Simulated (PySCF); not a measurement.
Compound: C₅H₅FO₃.
Z-matrix (Å and degrees, GFN2-xTB geometry), rows numbered from 1:
```
C 
O   1  1.4132
C   2  1.4049  1  114.39
C   3  1.5006  2  111.35  1   173.02
C   4  1.3245  3  106.90  2   119.92
F   5  1.3161  4  129.91  3   179.72
O   5  1.3661  4  115.67  3     1.09
C   7  1.3649  5  107.69  4    -1.11
O   8  1.1898  3  128.62  2    60.65
H   1  1.0959  2  110.80  3   -60.25
H   1  1.0875  2  105.49  3  -178.94
H   1  1.0924  2  111.69  3    61.88
H   3  1.1057  2  110.12  1    48.14
H   4  1.0688  3  124.95  2   -57.54
```

IAO charges (e) from the PBE0/pcSseg-1 density (PySCF), one withheld:

```tsv
atom	bonded to	charge
C1	O2 H10 H11 H12	-0.2122
O2	C1 C3	-0.3781
C3	O2 C4 C8 H13	+0.0339
C4	C3 C5 H14	-0.2888
C5	C4 F6 O7	+0.4798
F6	C5	-0.2205
O7	C5 C8	?
C8	O7 O9 C3	+0.5151
O9	C8	-0.3882
H10	C1	+0.1246
H11	C1	+0.1639
H12	C1	+0.1464
H13	C3	+0.1442
H14	C4	+0.1865
```

Problem. What is the charge on O7?

Solution. The charges add up to the total charge, 0. The others sum to +0.3066, which leaves -0.3066 e for O7 (ester single-bonded oxygen); the computed value is -0.3067, the difference coming from rounding.

Problem. Add each hydrogen's charge to the atom that carries it.

Solution. C1 +0.2227, C3 +0.1781, C4 -0.1023. Atoms without hydrogen keep their charges.

Problem. Across which bond do the charges differ most?

Solution. C8–O9: +0.5151 on C8 against -0.3882 on O9, a difference of 0.9033 e. The lower charge is on the more electronegative element of the two (Pauling values: O 3.44, C 2.55).

Problem. Take the bonds between elements whose Pauling electronegativities differ by more than 0.25. In how many does the more electronegative atom carry the lower charge?

Solution. In 11 of 11.

Problem. How much positive and how much negative charge does this set hold in all?

Solution. +1.7944 e on 8 atoms and -1.7945 e on 6.

The IAO scheme counts the electrons in orthogonalised intrinsic atomic orbitals, a minimal basis polarised so that it spans the occupied orbitals exactly. Geometry: GFN2-xTB, one conformer, isolated molecule.

The PBE0/pcSseg-1 NMR shielding run behind this (14 atoms in its input) took 24 s on one thread (processor not recorded).
